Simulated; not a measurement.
Correlation energies from several functionals, in hartree. Species: Cn [Rn] 5f14 6d10 7s2; Cs+ [Xe]. All-electron calculation, non-relativistic Kohn-Sham, exchange-only LDA, spin-polarised, spherical densities, point nucleus. Program: a radial shooting solver on a logarithmic mesh with Libxc functionals. Every spin shell is full or empty, so the densities are truly spherical. Functionals are evaluated on that one density, not self-consistently.

PW92: Cn -12.201; Cs+ -5.2382
VWN5: Cn -12.248; Cs+ -5.2604
PZ: Cn -12.219; Cs+ -5.2389
Wigner: Cn -6.0860; Cs+ -2.8919
PBE: Cn -7.4162; Cs+ -2.9456
P86: Cn -8.2904; Cs+ -3.3409
AM05: Cn -11.578; Cs+ -4.8866
OP (B88): Cn -6.1727; Cs+ -2.6939
revTPSS: Cn -7.4633; Cs+ -2.9820
SCAN: Cn -7.4754; Cs+ -2.9371
B95: Cn -9.2830; Cs+ -3.6052
Tao-Mo: Cn -7.2878; Cs+ -2.8480

Time and hardware: of two timed runs behind this, the shorter took 0.23 s of wall time and the longer 0.37 s, on one thread (processor not recorded).
